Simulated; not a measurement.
Task: The mean radii <r> (bohr) of the occupied orbitals of an atom or ion are listed with their occupations. Calculated with a radial shooting solver on a logarithmic mesh with Libxc functionals: Dirac Kohn-Sham, BLYP, spin-unpolarised, spherical densities, point nucleus.

| orbital | occ. | <r> |
|---|---|---|
| 1s1/2 | 2 | 0.01138 |
| 2s1/2 | 2 | 0.04689 |
| 2p1/2 | 2 | 0.03730 |
| 2p3/2 | 4 | 0.04918 |
| 3s1/2 | 2 | 0.1231 |
| 3p1/2 | 2 | 0.1149 |
| 3p3/2 | 4 | 0.1361 |
| 3d3/2 | 4 | 0.1165 |
| 3d5/2 | 6 | 0.1225 |
| 4s1/2 | 2 | 0.2649 |
| 4p1/2 | 2 | 0.2618 |
| 4p3/2 | 4 | 0.3016 |
| 4d3/2 | 4 | 0.2944 |
| 4d5/2 | 6 | 0.3056 |
| 4f5/2 | 6 | 0.2867 |
| 4f7/2 | 8 | 0.2920 |
| 5s1/2 | 2 | 0.5315 |
| 5p1/2 | 2 | 0.5451 |
| 5p3/2 | 4 | 0.6232 |
| 5d3/2 | 4 | 0.6668 |
| 5d5/2 | 6 | 0.6905 |
| 6s1/2 | 2 | 1.056 |
| 6p1/2 | 2 | 1.120 |
| 5f5/2 | 2.57143 | 0.8119 |
| 5f7/2 | 3.42857 | 0.8254 |
| 6p3/2 | 4 | 1.270 |

Name the element and its charge. Open shells, if any, are shared by 2j + 1.

Result: Z = 103, lawrencium, charge +11: Lr11+ in [Rn] 5f6. The 1s radius gives Z: for a bare nucleus <r> = (2 gamma + 1)/(2Z) with gamma = sqrt(1 - (Z/c)^2), 0.01126 bohr for Z = 103, and screening makes it slightly larger (0.01138 here). The occupations add up to 92, and the charge is Z minus that.

The calculation behind this took 0.26 s of wall time on one thread (processor not recorded).
